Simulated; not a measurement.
Calculated with an electronic-structure code (gas phase, PBE0-D4/def2-TZVP geometries, no zero-point term in ΔE). CCSD(T)/CBS adds triple-zeta CCSD(T) − MP2 to the extrapolated MP2 energy (def2 sets, frozen cores). DFT in def2-TZVPP. Elements past krypton have def2 core potentials. For Sn outer-core shells are correlated without core-valence functions, which leaves a few kJ/mol of doubt a bond. Each species was taken in one conformer, which may not be the lowest.

`C[CH](O)[SnH3]` + `[CH3][SnH3]` → `[SnH3][CH2][SnH3]` + `CCO`  (formal exchange of groups at the Sn–C bond)

`C[CH](O)[SnH3]`:

Cartesian coordinates in Å:
```
C -0.460 0.269 -1.355
C 0.401 -0.373 -0.288
O 0.075 -1.739 -0.086
Sn 0.157 0.559 1.656
H -0.193 1.320 -1.498
H -0.324 -0.237 -2.320
H -1.520 0.214 -1.097
H 1.460 -0.270 -0.562
H 0.141 -2.197 -0.930
H -1.488 0.477 2.106
H 0.625 2.204 1.553
H 1.125 -0.227 2.820
```

`[CH3][SnH3]`:

```xyz
8

C    -0.703   -0.498    0.763
Sn    0.604    0.428   -0.656
H    -0.857    0.166    1.614
H    -0.267   -1.432    1.117
H    -1.666   -0.709    0.299
H    -0.073    1.897   -1.207
H     2.119    0.754    0.066
H     0.843   -0.606   -1.996
```

`[SnH3][CH2][SnH3]`:

```xyz
11

Sn    1.689   -0.466   -0.516
C     0.097    0.883   -0.033
Sn   -1.745   -0.047    0.536
H     3.094    0.405   -0.953
H     1.215   -1.461   -1.822
H     2.034   -1.447    0.839
H    -0.091    1.519   -0.901
H     0.427    1.526    0.786
H    -1.489   -1.018    1.919
H    -2.304   -1.033   -0.744
H    -2.925    1.139    0.890
```

`CCO`:

Z-matrix (Å, degrees):
```
C
C 1 1.513
H 1 1.092 2 110.6
H 1 1.093 2 110.8 3 120.4
H 1 1.095 2 111.1 3 -120.1
O 2 1.413 1 112.9 3 56.8
H 2 1.099 1 110.2 3 -178.8
H 2 1.093 1 110.3 3 -60.9
H 6 0.961 2 108.2 1 58.8
```

```csv
level,ΔE (eV)
PBE0-D4,-0.21
PBE,-0.17
r2SCAN,-0.19
MP2/def2-TZVPP,-0.26
```

Task: What does CCSD(T)/CBS give? (An estimate is asked.)

Result: Computed: -0.24 eV. The listed levels differ from it by 0.03, 0.07, 0.05, -0.02 eV.

Largest T1 diagnostic among the species: 0.013.

From PBE to PBE0 (25 % exact exchange), in def2-TZVPP and without D4, ΔE moves by −0.04 eV.

CCSD(T)/CBS has its own doubt, a few kJ/mol and more with outer-core shells, so smaller differences from it don't rank the levels.

Wall-clock times of runs on species here (8 to 12 atoms): PBE0-D4/def2-TZVPP single point (4 runs), 0.95 to 9.5 s each; PBE0-D4/def2-TZVP relaxation (4 runs), 4.8 to 55 s each; PBE0-D4/def2-TZVP vibrational analysis (3 runs), 30 s to 6.9 min each; CCSD(T)/def2-TZVPP single point (4 runs), 12 s to 6.6 min each. They ran on 2 to 4 threads of Arm Neoverse V2 or Intel Xeon Platinum 8488C (where recorded). Some hosts were shared with other jobs. The program was a development build.
